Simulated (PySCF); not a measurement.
The dipole of `CCn1ncc2ccccc21` from its density and from atomic charges.

Coordinates (PBE0-D3(BJ)/def2-SVP, Å) and charges (e) from the PBE0/pcSseg-1 density (PySCF):

| atom | x | y | z | Mulliken | IAO | Hirshfeld | ESP-fitted |
| --- | --- | --- | --- | --- | --- | --- | --- |
| C1 | -2.573 | -0.732 | 0.168 | -0.2950 | -0.4196 | -0.1171 | -0.2451 |
| C2 | -1.662 | -0.199 | -0.925 | -0.0023 | -0.1473 | -0.0101 | +0.1999 |
| N3 | -0.535 | 0.540 | -0.409 | -0.6056 | +0.0110 | +0.0315 | +0.0148 |
| N4 | -0.629 | 1.863 | -0.220 | -0.1962 | -0.2229 | -0.1295 | -0.4336 |
| C5 | 0.490 | 2.256 | 0.350 | +0.2150 | -0.0829 | -0.0302 | +0.0423 |
| C6 | 1.367 | 1.151 | 0.565 | -0.4214 | -0.0653 | -0.0398 | -0.1059 |
| C7 | 2.649 | 0.959 | 1.110 | -0.0304 | -0.1440 | -0.0467 | -0.1877 |
| C8 | 3.164 | -0.325 | 1.139 | -0.0929 | -0.1716 | -0.0629 | -0.2075 |
| C9 | 2.428 | -1.421 | 0.634 | -0.0849 | -0.1470 | -0.0513 | -0.0499 |
| C10 | 1.165 | -1.262 | 0.089 | -0.0496 | -0.1879 | -0.0648 | -0.4786 |
| C11 | 0.645 | 0.042 | 0.059 | +0.4718 | +0.0615 | +0.0307 | +0.3828 |
| H12 | -2.960 | 0.096 | 0.779 | +0.1328 | +0.1516 | +0.0443 | +0.0918 |
| H13 | -3.427 | -1.270 | -0.270 | +0.1214 | +0.1439 | +0.0476 | +0.0629 |
| H14 | -2.034 | -1.426 | 0.832 | +0.1244 | +0.1423 | +0.0396 | +0.0637 |
| H15 | -1.272 | -1.017 | -1.551 | +0.1242 | +0.1430 | +0.0479 | -0.0076 |
| H16 | -2.205 | 0.489 | -1.588 | +0.1373 | +0.1652 | +0.0520 | +0.0354 |
| H17 | 0.645 | 3.308 | 0.587 | +0.0879 | +0.1628 | +0.0587 | +0.1408 |
| H18 | 3.222 | 1.802 | 1.501 | +0.0779 | +0.1543 | +0.0533 | +0.1688 |
| H19 | 4.157 | -0.502 | 1.558 | +0.0964 | +0.1506 | +0.0475 | +0.1508 |
| H20 | 2.868 | -2.420 | 0.676 | +0.0957 | +0.1522 | +0.0496 | +0.1370 |
| H21 | 0.602 | -2.115 | -0.295 | +0.0934 | +0.1503 | +0.0494 | +0.2250 |

Problem. What dipole does each set of charges give (1 e·Å = 4.803 D), and what does the density give?

Solution. The full density gives (-0.20, -1.74, -0.09) D, 1.75 D in size; dipole vectors point from the negative to the positive end.

```csv
scheme,μx,μy,μz,size (D),share of the full size (%),angle to the full dipole (°)
Mulliken,-0.38,-3.35,0.15,3.37,193,5
IAO,-0.74,-1.68,-0.40,1.88,107,20
Hirshfeld,-0.77,-1.02,-0.40,1.34,77,33
ESP-fitted,-0.20,-1.72,-0.09,1.73,99,0
```

Problem. Which set comes closest?

Solution. Length of the difference vector: ESP-fitted 0.02 D, IAO 0.63 D, Hirshfeld 0.97 D, Mulliken 1.64 D. Closest: ESP-fitted. 

Problem. What is left for the Hirshfeld atoms' own dipoles?

Solution. The shares of the density sum to the whole, so what Σ q r misses lies in dipoles about the nuclei. The atomic dipoles sum to (-0.20, -1.74, -0.09) − (-0.77, -1.02, -0.40) = (0.57, -0.72, 0.31) D, 0.97 D in size.

Problem. With the origin at the mean of the coordinates, (0.291, -0.009, 0.228) Å, which are the largest single terms, by size, of the Hirshfeld dipole along the direction of the full one?

Solution. N4 +1.08, H17 -0.94, C1 -0.59, H18 -0.56, H20 +0.50 D; all 21 atoms together +1.12 D. The single terms depend on the origin, their sum doesn't.

Problem. Give the size of the full dipole in other units.

Solution. 1.75 D = 0.688 au = 0.364 e·Å = 5.83 × 10⁻³⁰ C·m.

One conformer (not necessarily the lowest) at the PBE0-D3(BJ)/def2-SVP geometry, without solvent, vibrations or thermal averaging.

The run behind these numbers computed NMR shieldings as well. Hardware: Intel Xeon Platinum 8488C, 2 threads, no GPU (shared host). Cost: 33 s wall, 75 s CPU, 1.9 GiB resident at most.

Conformer computed: `[CH3:1][CH2:2][n:3]1[n:4][cH:5][c:6]2[cH:7][cH:8][cH:9][cH:10][c:11]12`: C1–C2–N3–N4 -90°.
